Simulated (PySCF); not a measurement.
## Ga(NH3)Me3: computed shieldings and shifts

Ga(NH3)Me3, C3H12GaN.

Geometry (Å), atoms numbered from 1 in this order:
```xyz
17

Ga    0.0032    0.0013   -0.3265
N    -0.0029   -0.0228    1.8521
H    -0.9527    0.0608    2.2137
H     0.5421    0.7510    2.2317
H     0.3924   -0.8883    2.2186
C     1.9764    0.0207   -0.6153
H     2.2056   -0.0359   -1.6925
H     2.4789   -0.8395   -0.1413
H     2.4504    0.9418   -0.2370
C    -0.9949    1.7046   -0.6057
H    -1.0267    1.9578   -1.6785
H    -0.5213    2.5589   -0.0932
H    -2.0419    1.6408   -0.2649
C    -0.9803   -1.7044   -0.6413
H    -1.9699   -1.7082   -0.1537
H    -0.4248   -2.5885   -0.2868
H    -1.1621   -1.8507   -1.7190
```

GIAO calculations in PySCF 2.14.0 with density-fitted response routines on the PBE0-D3(BJ)/def2-SVP structure: isolated species, non-relativistic, equivalent atoms averaged; basis pcSseg-1 (pcSseg-2 on Ga).

**Question.** Give the isotropic shieldings (ppm) with B3LYP, PBE, PBE0.

**Answer.** 
| atoms | environment | B3LYP | PBE | PBE0 |
| --- | --- | --- | --- | --- |
| Ga1 | Ga bonded to 3 C, N | 1292 | 1245 | 1325 |
| N2 | nitrogen bonded to Ga, 3 H | 227.3 | 227.0 | 232.3 |
| C6/C10/C14 | carbon bonded to Ga, 3 H | 187.0 | 187.4 | 192.6 |
| H3/H4/H5 | hydrogen on a nitrogen bonded to Ga | 30.05 | 30.00 | 29.97 |
| H7/H8/H9/H11/H12/H13/H15/H16/H17 | hydrogen on a carbon bonded to Ga | 31.85 | 31.64 | 31.77 |
| HOMO–LUMO gap (eV) | – | 6.33 | 4.84 | 6.95 |

**Question.** And the chemical shifts, against references computed in the same way?

**Answer.** 
```csv
atoms,"nucleus, reference",B3LYP,PBE,PBE0
Ga1,"⁷¹Ga, [Ga(H2O)6]3+",507,502,492
N2,"¹⁵N, NH3",36.2,38.1,33.3
C6/C10/C14,"¹³C, TMS",-7.7,-7.3,-8.2
H3/H4/H5,"¹H, TMS",1.33,1.20,1.29
H7/H8/H9/H11/H12/H13/H15/H16/H17,"¹H, TMS",-0.47,-0.45,-0.50
```

**Question.** Which part of the shielding of Ga1 depends on the functional?

**Answer.** Diamagnetic: B3LYP 2643, PBE 2644, PBE0 2644 ppm; paramagnetic: B3LYP -1351, PBE -1399, PBE0 -1319 ppm. The diamagnetic part, set mainly by inner electrons, hardly moves; the paramagnetic part goes with low-lying magnetically allowed excitations and carries the spread.

**Question.** What couplings does PBE/pcJ-1 (pcSseg-1 on Ga) (spin–dipole term only in couplings to heteroatoms) give?

**Answer.** ¹J(C6,H7) = 115.6, ¹J(N2,H3) = -62.6, ²J(H7,H8) = -11.8, ²J(H3,H4) = -8.8, ²J(C6,C10) = 7.3, ²J(N2,C6) = -2.3 Hz (averaged over equivalent pairs; isotopes ¹³C, ¹H, ¹⁵N).

Relativistic effects, spin–orbit coupling among them, are left out; they matter for Ga and for the light atoms bonded to it. Experimental scales use liquid or dissolved standards, which lie at an offset from isolated NH3 (liquid NH3: subtract about 20 ppm).

Wall-clock times with 17 atoms in the input: B3LYP/pcSseg-1 Ga:pcSseg-2 NMR shielding, 22 s; PBE0/pcSseg-1 Ga:pcSseg-2 NMR shielding, 32 s; PBE/pcSseg-1 Ga:pcSseg-2 NMR shielding, 33 s; PBE/pcJ-1 Ga:pcSseg-1 indirect spin-spin coupling, 45 s. They ran on one thread of Arm Neoverse V1. Each time covers all that its run computed. The hosts were shared, so the times are rough.
